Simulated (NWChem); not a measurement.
System: C2H9BO; SMILES of its parts BC.OC

Input file for NWChem:

```
start job
memory heap 200 mb stack 900 mb global 1100 mb
geometry units angstroms noautosym nocenter noautoz
  B      0.742146    -0.789167    -0.319042
  H      0.883017    -0.534064    -1.507173
  H      1.778612    -1.114214     0.244636
  C     -0.544710    -1.664775     0.065645
  H     -0.722954    -1.751259     1.153736
  H     -0.367319    -2.694531    -0.289806
  H     -1.488850    -1.340608    -0.406195
  C     -0.537178     1.546277    -0.175921
  O      0.531270     0.747442     0.320488
  H     -1.514640     1.093035     0.045411
  H     -0.401136     1.599357    -1.262246
  H     -0.471293     2.554698     0.256427
  H      0.479070     0.661815     1.281443
end
basis spherical
  B library 6-31g*
  H library 6-31g*
  C library 6-31g*
  O library 6-31g*
end
dft
  xc hfexch
  iterations 150
  mulliken
end
task dft energy
esp
  recalculate
  probe 0.07
  range 0.3
  factor 1.0
  spacing 0.02
end
task esp
```

The geometry was optimised at PBE0/def2-SVP.

Atomic charges in e: unrestrained fits to the electrostatic potential beside Mulliken populations; buried atoms are poorly determined by the fit.

Atoms are numbered as in the input.

Give the results of this calculation. (Hartree-Fock/6-31G* (spherical d).) Quantities: ESP B1; Mulliken B1; ESP C4; Mulliken C4; ESP C8; Mulliken C8; ESP O9; Mulliken O9; relative RMS misfit of the potential (%).

The ESP B1 comes out as 0.41 and the Mulliken B1 comes out as 0.36. The ESP C4 comes out as -0.19, the Mulliken C4 is -0.67 and the ESP C8 is 0.18. The Mulliken C8 is -0.20. The ESP O9 is -0.45 and the Mulliken O9 is -0.74. The relative RMS misfit of the potential (%) is 19.
